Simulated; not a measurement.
A set of 12 reactions (group exchange), with CCSD(T)/CBS values in kJ/mol:

| reaction | ΔE |
| --- | --- |
| `N[SiH2]C[SiH2]Cl` + BH₃ → `BC[SiH2]Cl` + `N[SiH3]` | -11.7 |
| `N[SiH]1C=N1` + `C[SiH3]` → `C[SiH2][SiH]1C=N1` + NH₃ | 52.7 |
| `CS[S][GeH3]` + `[OH][GeH]([OH])[SiH3]` → `[OH][Ge]([OH])([SiH3])[GeH3]` + `CSS` | 14.7 |
| `C=C=NB(C)C` + `F[SiH3]` → `CB(C)[SiH2]F` + `C=C=N` | 138.2 |
| `[CH3][Ge]([CH3])([Cl])[SeH]` + `CC=O` → `CC(=O)[SeH]` + `[CH3][GeH]([CH3])[Cl]` | 74.0 |
| `NC[SeH]` + `CC[SiH3]` → `[SiH3]CC[SeH]` + CH₃NH₂ | -2.8 |
| `Ic1ccc2ccccc2c1` + CH₄ → `Cc1ccc2ccccc2c1` + HI | -1.0 |
| `C/N=C\[SiH3]` + `N=C=CF` → `N=C=C(F)[SiH3]` + `C=NC` | -31.8 |
| `[CH3][Ge]([CH3])([Cl])[SeH]` + `BC(C)C` → `BC(C)(C)C` + `[CH3][GeH]([Cl])[SeH]` | 40.7 |
| `[NH2][AlH][SiH](F)[SiH3]` + `C[SiH3]` → `C[SiH2][SiH](F)[SiH3]` + `[NH2][AlH2]` | 5.1 |
| `CC[O][Zr]([OH])([O]CC)[O]CC` + `CCCCCCC` → `CCCCCCCCC` + `CC[O][Zr]([OH])([OH])[O]CC` | -22.6 |
| `CC1=CC(C(F)(F)F)=[O+][Ti-]([OH])([OH])([OH])[O]1` + CH₄ → `CC1=CC(C)=[O+][Ti-]([OH])([OH])([OH])[O]1` + `FC(F)F` | -11.3 |

Program: an electronic-structure code. Geometries: PBE0-D4/def2-TZVP. ΔE: electronic, gas phase. CCSD(T)/CBS is the MP2 limit (def2-TZVPP, def2-QZVPP) plus CCSD(T) − MP2 in def2-TZVPP, frozen cores. This one scheme is used for every species. DFT in def2-TZVPP. B3LYP here is the variant with VWN-RPA as its local correlation; programs differ in this. Elements past krypton have def2 core potentials. For Ge, I, Se, Ti, Zr outer-core shells are correlated without core-valence functions, which leaves a few kJ/mol of doubt a bond. Scalar relativity is left out up to krypton. Each species was taken in one conformer, which may not be the lowest.

(1) Give the mean, mean absolute and largest difference (level minus CCSD(T)/CBS, kJ/mol) for: PBE-D4, ωB97X-V, ωB97M-V, B2PLYP, PBE, PBE0, B3LYP, HF/def2-TZVPP, CCSD/def2-TZVPP, CCSD(T)/def2-TZVPP, MP2/def2-QZVPP, SCS-MP2/def2-QZVPP, HF/CBS(def2), CCSD/CBS(def2). (Best estimate.)

The largest T1 diagnostic in the set is 0.022, for `CC1=CC(C)=[O+][Ti-]([OH])([OH])([OH])[O]1` (customary mark 0.02).

CCSD(T)/CBS is a level of theory with its own doubt, and the functionals carry their triple-zeta basis error, so these figures describe this set and don't rank the functionals.

Answers

(1) The calculation gave: 
```csv
level,mean,mean absolute,largest
PBE-D4,-3.0,6.3,-21.9
ωB97X-V,-0.6,3.1,-9.7
ωB97M-V,0.1,2.7,-8.9
B2PLYP,1.3,4.0,11.4
PBE,-3.1,7.4,-19.0
PBE0,-2.1,4.9,-10.4
B3LYP,0.4,6.2,17.8
HF/def2-TZVPP,3.8,11.1,33.4
CCSD/def2-TZVPP,0.2,2.4,-7.7
CCSD(T)/def2-TZVPP,0.2,1.1,4.0
MP2/def2-QZVPP,2.2,4.0,12.7
SCS-MP2/def2-QZVPP,2.4,3.5,10.4
HF/CBS(def2),3.9,11.2,35.0
CCSD/CBS(def2),0.0,1.9,6.5
```

Wall times of runs on species here (2 to 29 atoms): PBE-D4/def2-TZVPP single point (45 runs), 0.3 to 18 s each on 2 to 11 threads, plus one NVIDIA H100 GPU for 10 of the runs; wB97X-V/def2-TZVPP single point (45 runs), 0.75 to 41 s each on 2 to 11 threads, plus one NVIDIA H100 GPU for 10 of the runs; MP2/def2-QZVPP single point (34 runs), 3.6 to 57 s each on 2 to 11 threads, plus one NVIDIA H100 GPU for 11 of the runs; CCSD(T)/def2-TZVPP single point (45 runs), 0.55 s to 19 min each on 2 to 11 threads, plus one NVIDIA H100 GPU for 11 of the runs. They ran on various AMD EPYC, Arm Neoverse and Intel Xeon processors (where recorded). Some hosts and some GPUs were shared, and the program was a development build.
